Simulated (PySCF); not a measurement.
**A series of derivatives of ClC[SiH2]C1=CC1**

Parent skeleton `[Cl:1][CH2:2][SiH2:3][C:4]1=[CH:5][CH2:6]1`; one hydrogen on atom 6 is replaced by X. Hydrogens on one atom are averaged.

All values are calculated (PySCF 2.14): coordinates at the GFN2-xTB level, GIAO PBE0/pcSseg-1 shieldings. In vacuum, no relativistic terms, a single conformation, averaged over atoms made equivalent by symmetry, fast rotation or ring inversion.

Shifts are taken against calculated references (same method and geometry level): $^{35}$Cl against HCl; TMS for $^{13}$C, $^{29}$Si, $^{1}$H.

Parent (X = H): Cl1 29.8, C2 30.5, Si3 -52.6, C4 118.8, C5 143.0, C6 6.9, H(C2) 3.21, H(Si3) 4.78, H(C5) 8.50 ppm. Effects are Δδ = δ(X) − δ(H), positive for deshielding.

Question: Give Δδ (ppm) for X = CH3, CH2CN, CH2OH, CHF2, OCHO, OCH3, CH2SiH3, cPr, Cl.

Answer: 
```tsv
X	SMILES	Cl1	C2	Si3	C4	C5	C6	H(C2)	H(Si3)	H(C5)
CH3	C[C@H]1C=C1[SiH2]CCl	-5.0	+1.5	-2.7	+10.3	+9.6	+9.9	-0.07	-0.03	+0.34
CH2CN	N#CC[C@@H]1C=C1[SiH2]CCl	+4.4	+2.9	-0.4	+10.5	+3.6	+13.2	+0.51	+0.05	+0.00
CH2OH	OC[C@@H]1C=C1[SiH2]CCl	-2.4	+1.4	+0.9	+7.7	-2.4	+14.6	-0.02	+0.07	-0.22
CHF2	FC(F)[C@H]1C=C1[SiH2]CCl	+6.5	+0.5	-0.1	+3.7	-3.1	+17.0	+0.18	+0.02	-0.20
OCHO	O=CO[C@H]1C=C1[SiH2]CCl	-3.5	+2.8	-4.5	+20.7	-9.3	+47.9	-0.27	+0.12	-0.40
OCH3	CO[C@H]1C=C1[SiH2]CCl	-2.6	+1.5	-2.8	+14.3	+7.9	+49.8	-0.09	+0.07	+0.33
CH2SiH3	[SiH3]C[C@@H]1C=C1[SiH2]CCl	+0.6	+2.2	-2.0	+11.1	+10.9	+12.2	-0.14	+0.09	+0.35
cPr	ClC[SiH2]C1=C[C@H]1C1CC1	+1.3	+0.9	-2.8	+10.8	+7.0	+20.0	+0.11	+0.03	+0.23
Cl	ClC[SiH2]C1=C[C@@H]1Cl	-1.4	+0.8	-2.3	+13.8	+5.7	+35.3	-0.02	+0.02	+0.17
```

Question: Which position responds most, and to which substituents?

Answer: C6: from +9.9 ppm with CH3 to +49.8 ppm with OCH3.

Run times: 10 timed runs behind this (PBE0/pcSseg-1 NMR shielding; inputs of 13 to 20 atoms) needed 32 to 83 s of wall time each (median 64 s), on one thread of Arm Neoverse N1. The hosts were shared, so the times are rough.
